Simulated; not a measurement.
`C[O][Cd][Cl]` + `C[O][Zn][OH]` → `[OH][Cd][Cl]` + `C[O][Zn][O]C`  (redistribution)

Program: an electronic-structure code. Geometries: PBE0-D4/def2-TZVP. ΔE: electronic, gas phase. CCSD(T)/CBS is the MP2 limit (def2-TZVPP, def2-QZVPP) plus CCSD(T) − MP2 in def2-TZVPP, frozen cores. Functionals use def2-TZVPP. B3LYP here is the variant with VWN-RPA as its local correlation; programs differ in this. HSE06 is defined as in plane-wave codes. def2 core potentials past Kr. For Cd outer-core shells are correlated without core-valence functions, which leaves a few kJ/mol of doubt a bond. Scalar relativity is left out up to krypton. One conformer a species, not always the lowest.

```json
{"level": "PBE-D4", "ΔE (eV)": "0.03"}
{"level": "BLYP-D4", "ΔE (eV)": "0.03"}
{"level": "B3LYP-D4", "ΔE (eV)": "0.02"}
{"level": "HSE06-D4", "ΔE (eV)": "0.02"}
{"level": "B2PLYP", "ΔE (eV)": "0.02"}
{"level": "PBE", "ΔE (eV)": "0.02"}
{"level": "r2SCAN", "ΔE (eV)": "0.02"}
{"level": "MP2/def2-SVP", "ΔE (eV)": "-0.03"}
```

Q: What does CCSD(T)/CBS give? (An estimate is asked.)

A: The calculation gave: +0.01 eV. The listed levels differ from it by 0.02, 0.02, 0.01, 0.01, 0.01, 0.01, 0.01, -0.04 eV.

Largest T1 diagnostic among the species: 0.017.

Leaving LDA and LC-ωPBE aside and taking each functional with its dispersion term where it has one, the values, not all of them listed here, spread over 0.02 eV, from ωB97X-V to revPBE-D4. At CCSD(T), def2-SVP lies −0.04 eV from the extrapolated value and def2-TZVPP +0.02 eV.

CCSD(T)/CBS has its own doubt, a few kJ/mol and more with outer-core shells, so smaller differences from it don't rank the levels.

Wall times of runs on species here (4 to 11 atoms): BLYP-D4/def2-TZVPP single point (4 runs), 1.4 to 2.6 s each on 2 to 4 threads; LC-wPBE/def2-TZVPP single point (3 runs), 1.9 to 3 s each on 4 threads; wB97X-V/def2-TZVPP single point (4 runs), 6 to 10 s each on 2 to 4 threads; CCSD(T)/def2-TZVPP single point (2 runs), 17 s to 3.6 min each on 2 to 4 threads. They ran on Arm Neoverse V1 or Arm Neoverse V2 (where recorded). Some hosts were shared, so the times are rough. The program was a development build.
